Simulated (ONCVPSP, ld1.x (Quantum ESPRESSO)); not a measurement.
**Hardness and transferability of assorted potentials**

Generated with ld1.x 7.5 (TM, RRKJ, ultrasoft, PAW), atompaw 4.2 or ONCVPSP 4.0.1. The cutoff is in Ry: for ld1.x and atompaw files where the sum of valence levels is converged to 10 mRy in a Bessel basis, for ONCV files where the hardest occupied wave has 1 mHa per electron of residual kinetic energy. The error is the largest all-electron minus pseudo excitation energy over each file’s own four to seven test configurations (ionisations up to +4, promotions, holes and added fractions of an electron), all of which were solved. The labels leave out finer settings (local radius, basis sizes, second energies), which also bear on the numbers. Spin-polarised tests are not counted. The rows are a selection from randomly drawn settings: files with unsolved tests, undetermined cutoffs or missed reference levels are left out.

A true bound ghost makes a file unfit for plane-wave use even where its test errors are small: the radial tests pick states by their node count and pass the ghost by.

```tsv
element	potential	cutoff (Ry)	largest error (meV)	bound ghosts
Mg	ONCV, PBE, scalar-relativistic, rc 1.35/0.60/1.20 (spd), local smoothed, core correction yes, reference 2s2 2p6 3s2, qcut 9.3/16.7/8.8, projectors 2/3/2	256	+51	none
Ar	ONCV, PBE, scalar-relativistic, rc 1.05/1.05 (sp), local p, core correction yes, reference 3s2 3p4, qcut 6.6/7.1, projectors 1/0	40	+24	none
Ar	PAW, PBEsol, scalar-relativistic, rc 1.25/1.00 (sp), local smoothed, core correction yes, reference 3s2 3p6	45	-70	none
Fe	ONCV, PBE, scalar-relativistic, rc 2.55/1.15/1.30 (spd), local smoothed, core correction no, reference 3p6 3d6 4s1, qcut 2.5/9.7/14.7, projectors 3/1/1	144	-22	none
As	ONCV, PBE, fully relativistic, rc 1.70/1.95/1.50 (spd), local smoothed, core correction no, reference 4s1 4p4, qcut 4.3/3.4/7.2, projectors 2/2/3	18	-26	d5/2, d3/2
Te	ONCV, LDA (Perdew-Zunger), scalar-relativistic, rc 1.05/1.15/1.45 (spd), local smoothed, core correction no, reference 4s2 4p6 4d10 5s2 5p2, qcut 9.2/13.9/13.1, projectors 2/2/2	125	-130	none
Bk	ONCV, LDA (Perdew-Zunger), scalar-relativistic, rc 2.25/2.10/2.35/1.45 (spdf), local smoothed, core correction yes, reference 5f9 6s2 6p6 7s2, qcut 4.8/6.9/3.7/14.1, projectors 2/2/2/2	129	-25	s
```

**Question.** Fill in the row for Mo: ONCV, PBE, scalar-relativistic, rc 1.50/2.00/1.60 (spd), local smoothed, core correction yes, reference 4s2 4p6 4d5 5s1, qcut 6.2/8.7/5.6, projectors 2/2/2.

**Answer.** cutoff 40 Ry, largest error -142 meV, bound ghosts: none.

**Question.** Fill in the row for B: ONCV, PBE, scalar-relativistic, rc 1.05/3.55 (sp), local smoothed, core correction no, reference 2s1.75 2p1.25, qcut 7.4/3.5, projectors 1/2.

**Answer.** cutoff 23 Ry, largest error +697 meV, bound ghosts: p.

Timing: 9 timed runs behind this needed 1.6 to 5.5 s of wall time each (median 3.9 s), on one thread (processor not recorded).
